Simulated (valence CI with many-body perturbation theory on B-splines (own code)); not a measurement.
## Mt⁷⁷⁺: magnetic and hyperfine properties of the levels

Calculated by configuration interaction combined with many-body perturbation theory (CI+MBPT): four valence electrons over a frozen Dirac-Fock core [Ar] 3d10, radial functions for each j: 11 s, 11 p, 10 d, 8 f, 5 g, 2 h, with the one-electron correlation potential Σ1 (screened to all orders), the two-electron term Σ2, the three-electron term Σ3, Breit, model QED; selected single and double excitations, second order for the rest, scaled by the run's own slope (own B-spline code, finite nucleus).

The last digits are not significant, and no measured levels were compared; by estimate large intervals hold to a few tenths of a per cent, small ones and those within an open d or f shell to about a per cent. Among the levels kept, up to 590 cm⁻¹ of a level comes from second order outside the variational space, and about a tenth of that is noise between levels of different J, which matters for small intervals.

A/g_I is the dipole constant over the nuclear g factor μ/I (μ in nuclear magnetons, uniformly magnetised nucleus), B/Q the quadrupole constant per barn. Both hold the static response of the core; the bare values leave it out. Large factors of s and p1/2 electrons are usually good to 5 to 10 %; those of open d and f shells near neutrality can be off by tens of per cent, and small factors of p3/2, d and f electrons come from cancelling terms and can be off by a factor of two or in sign, in half-filled shells by more. B is blank for J = 1/2, where it vanishes, and for nearly pure S terms. Energies count from the lowest level. Levels with J = 0 are left out.

Levels are named by their leading jj configuration (3d3/2^4 stands for four electrons in 3d with j = 3/2), which in mixed levels can hold well under half, so a name can repeat and another be missing. Letters in brackets count levels of one name in rising energy.

```csv
Level,E (× 10³ cm⁻¹),g,A/g_I (MHz),A/g_I bare,B/Q (MHz/b),B/Q bare
(4s^2 4p1/2 4p3/2) J=1,6492.0,1.489,-1460000,-1440000,322000,315000
(4s^2 4p1/2 4p3/2) J=2,6546.3,1.154,2010000,1960000,621000,607000
(4s 4p1/2^2 4p3/2) J=2,8118.9,1.498,4490000,4370000,626000,612000
(4s 4p1/2^2 4p3/2) J=1,8309.7,1.119,-3840000,-3750000,341000,334000
(4s^2 4p1/2 4d3/2) J=2,8773.3,0.750,1910000,1870000,135000,133000
(4s^2 4p1/2 4d3/2) J=1,9048.9,0.840,-1750000,-1700000,69400,68700
(4s^2 4p1/2 4d5/2) J=2,10117,1.279,-1100000,-1080000,88700,86800
(4s^2 4p1/2 4d5/2) J=3,10137,1.099,1240000,1220000,97700,95600
(4s 4p1/2^2 4d3/2) J=1,10418,0.471,-4130000,-4020000,60900,60300
(4s 4p1/2^2 4d3/2) J=2,10478,1.102,4390000,4280000,119000,118000
(4s 4p1/2^2 4d5/2) J=3,11726,1.326,2870000,2810000,96900,94700
(4s 4p1/2^2 4d5/2) J=2,11839,1.039,-2780000,-2710000,78800,77200
(4s^2 4p1/2 4f5/2) J=3,12517,0.812,1220000,1200000,36400,32400
(4s^2 4p1/2 4f5/2) J=2,12609,0.880,-1160000,-1130000,16700,13900
(4s^2 4p1/2 4f7/2) J=3,12961,1.193,-838000,-816000,25700,19900
(4s^2 4p1/2 4f7/2) J=4,12967,1.072,915000,896000,23600,17000
(4s^2 4p3/2^2) J=2,13092,1.313,263000,253000,27200,26600
(4s 4p1/2^2 4f5/2) J=2,14166,0.648,-2830000,-2750000,11200,8410
(4s 4p1/2^2 4f5/2) J=3,14190,1.050,2870000,2800000,16100,12600
(4s 4p1/2 4p3/2^2) J=2 [a],14533,1.548,2530000,2460000,72200,70700
(4s 4p1/2^2 4f7/2) J=4,14584,1.244,2170000,2120000,10800,4500
(4s 4p1/2^2 4f7/2) J=3,14639,1.023,-1920000,-1870000,10200,4760
(4s 4p1/2 4p3/2^2) J=3,14671,1.303,4020000,3920000,11700,11400
(4s 4p1/2 4p3/2^2) J=1 [a],14855,1.302,3770000,3670000,-438000,-429000
(4s 4p1/2 4p3/2^2) J=2 [b],14864,1.082,111000,105000,-35100,-34500
(4s 4p1/2 4p3/2^2) J=1 [b],14886,1.327,2650000,2580000,370000,362000
(4s^2 4p3/2 4d3/2) J=2,15498,1.049,114000,111000,-15000,-14700
(4s^2 4p3/2 4d3/2) J=3,15514,1.065,241000,235000,747000,732000
(4s^2 4p3/2 4d3/2) J=1,15526,1.081,271000,265000,-306000,-300000
(4p1/2^2 4p3/2^2) J=2,16476,1.302,418000,402000,26600,26100
(4s^2 4p3/2 4d5/2) J=4,16554,1.237,134000,131000,765000,748000
(4s^2 4p3/2 4d5/2) J=2,16637,1.212,81100,80600,-424000,-414000
(4s 4p1/2 4p3/2 4d3/2) J=1 [a],16778,1.097,1470000,1430000,-296000,-290000
(4s^2 4p3/2 4d5/2) J=3,16786,1.214,146000,142000,-61200,-59700
```

Cost: the run behind this took 2.8 min of wall time on one thread of AMD EPYC 7R43 (Zen 3). The host was shared with other jobs, which can slow a run.
